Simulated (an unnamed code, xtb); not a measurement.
One start, two levels: Si(OH)4 (intended: SMILES O[Si](O)(O)O), bond O1-H6 stretched by 0.9 A.

```xyz
9

O     -1.3598     0.1317    -0.7946
Si     0.0671    -0.0649    -0.0440
O     -0.2404    -0.0657     1.5518
O      0.7132    -1.4386    -0.6252
O      1.1612     1.1071    -0.3030
H     -2.5797     1.3272    -0.0760
H      0.4846     0.0728     2.1538
H      0.1520    -2.2028    -0.7170
H      1.6019     1.1325    -1.1460
```
Charge 0, spin multiplicity 1.

With GFN2-xTB (xtb) the first stationary point (minimum) lies 91.1 kcal/mol below the start; the intended bonds are there; point group S4.

### Question
What does PBE0/def2-TZVP, restricted in the unnamed code give from the same start?

### Answer
The same connectivity: the first stationary point (minimum) lies 109.6 kcal/mol below the start; the intended bonds are there; point group S4.
Distances (Å): O1–Si2 1.631, O1–H6 0.958, Si2–O3 1.631, Si2–O4 1.631, Si2–O5 1.631, O3–H7 0.958, O4–H8 0.958, O5–H9 0.958; angles (°): Si2–O1–H6 116.6, O1–Si2–O3 106.4, O1–Si2–O4 106.4, O1–Si2–O5 115.9, O3–Si2–O4 115.9, O3–Si2–O5 106.4, O4–Si2–O5 106.4, Si2–O3–H7 116.6, Si2–O4–H8 116.6, Si2–O5–H9 116.6.  Bonds are judged by distance (1.2 times the sum of covalent radii, 1.32 for bridging hydrogen, 1.5 where pieces are held stiffly; atoms across a flat four-ring of two O, N, S or halogen bridges, and doubly bridged s-block atoms, are not joined).
